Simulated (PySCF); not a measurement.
**Finite-field polarisability of B+ (boron, charge +1)**

[He] 2s2, closed-shell 1S. All numbers are calculated (PySCF 2.14, the non-relativistic Hamiltonian (point nucleus), in def2-TZVPPD (6s3p3d1f, 37 functions)). Frozen: 1s2. Energy changes in a uniform field (μhartree):

```tsv
axis	F (au)	HF	MP2	CCSD	CCSD(T)
x	0.0042	-99.950	-94.627	-85.126	-85.126
x	0.0084	-399.860	-378.573	-340.597	-340.597
```

**Question.** Derive α along x at CCSD(T) from the two fields.

**Answer.** With ΔE = −αF²/2 − γF⁴/24, α = −(16 ΔE(F) − ΔE(2F))/(6F²) = 9.651 bohr³.

**Question.** And the mean polarisability at each level?

**Answer.** HF 11.33, MP2 10.73, CCSD 9.651, CCSD(T) 9.651 bohr³.
